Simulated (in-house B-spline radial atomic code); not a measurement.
Configurations of Ra2+, with energies counted from [Xe] 4f14 5d10 6s2 6p6. All numbers are computed (Dirac-Hartree-Fock, average of configuration; Fermi nucleus of rms radius 5.7211 fm) with a radial B-spline atomic code at the basis-set limit, not measured. Energies include first-order Breit, QED and recoil terms.

Occupations are held fixed; configurations that lie above the ionisation limit could autoionise.

```json
{"configuration": "[Xe] 4f14 5d9 5f1 6s2 6p6", "E - E(ref) (eV)": "77.382", "highest orbital": "5f7/2", "its <r> (bohr)": "2.091"}
{"configuration": "[Xe] 4f14 5d9 6s2 6p6 8p1", "E - E(ref) (eV)": "82.919", "highest orbital": "8p3/2", "its <r> (bohr)": "8.765"}
{"configuration": "[Xe] 4f14 5d9 6s2 6p6 9f1", "E - E(ref) (eV)": "87.584", "highest orbital": "9f7/2", "its <r> (bohr)": "24.28"}
{"configuration": "[Xe] 4f14 5d9 6s2 6p6 9g1", "E - E(ref) (eV)": "88.403", "highest orbital": "9g7/2", "its <r> (bohr)": "37.02"}
{"configuration": "[Kr] 4d10 4f14 5s2 5p5 5d10 6s2 6p6 8d1", "E - E(ref) (eV)": "188.99", "highest orbital": "8d5/2", "its <r> (bohr)": "11.41"}
{"configuration": "[Xe] 4f13 5d10 6s2 6p6 6d1", "E - E(ref) (eV)": "287.22", "highest orbital": "6d5/2", "its <r> (bohr)": "3.054"}
{"configuration": "[Xe] 4f13 5d10 5g1 6s2 6p6", "E - E(ref) (eV)": "298.54", "highest orbital": "5g7/2", "its <r> (bohr)": "9.126"}
{"configuration": "[Xe] 4f13 5d10 6s2 6p6 9p1", "E - E(ref) (eV)": "298.91", "highest orbital": "9p3/2", "its <r> (bohr)": "13.5"}
{"configuration": "[Xe] 4f13 5d10 6s2 6p6 10d1", "E - E(ref) (eV)": "300.91", "highest orbital": "10d5/2", "its <r> (bohr)": "23.36"}
{"configuration": "[Xe] 4f13 5d10 6s2 6p6 9g1", "E - E(ref) (eV)": "301.93", "highest orbital": "9g7/2", "its <r> (bohr)": "37.03"}
{"configuration": "[Kr] 4d9 4f14 5s2 5p6 5d10 6s2 6p6 6f1", "E - E(ref) (eV)": "635.47", "highest orbital": "6f7/2", "its <r> (bohr)": "6.844"}
{"configuration": "[Kr] 4d9 4f14 5s2 5p6 5d10 6s2 6p6 7f1", "E - E(ref) (eV)": "637.89", "highest orbital": "7f7/2", "its <r> (bohr)": "11.63"}
{"configuration": "[Kr] 4d9 4f14 5s2 5p6 5d10 6s2 6p6 10s1", "E - E(ref) (eV)": "638.76", "highest orbital": "10s1/2", "its <r> (bohr)": "16.93"}
```

Problem. Order these further configurations by energy, lowest first.
A. [Xe] 4f14 5d10 6s1 6p6 7f1
B. [Kr] 4d10 4f14 5s2 5p5 5d10 6s2 6p6 10s1
C. [Xe] 4f14 5d9 5g1 6s2 6p6
D. [Xe] 4f14 5d10 6s1 6p6 8g1
E. [Kr] 4d9 4f14 5s2 5p6 5d10 5f1 6s2 6p6

Solution. A (50.543 eV), D (53.022 eV), C (85.012 eV), B (190.39 eV), E (629.3 eV).

Problem. How far above the reference does [Xe] 4f13 5d10 6s2 6p6 6g1 lie?

Solution. 300.04 eV; its least bound orbital is 6g7/2 with <r> = 14.6 bohr.

Problem. How far above the reference does [Xe] 4f14 5d10 6s1 6p6 10p1 lie?

Solution. 51.785 eV; its least bound orbital is 10p3/2 with <r> = 19.42 bohr.

Problem. How far above the reference does [Xe] 4f14 5d10 6s2 6p5 9s1 lie?

Solution. 28.03 eV; its least bound orbital is 9s1/2 with <r> = 11.75 bohr.

Run times: 27 timed runs behind this took 1.7 to 6.6 s of wall time each (median 2 s), on one thread (processor not recorded).
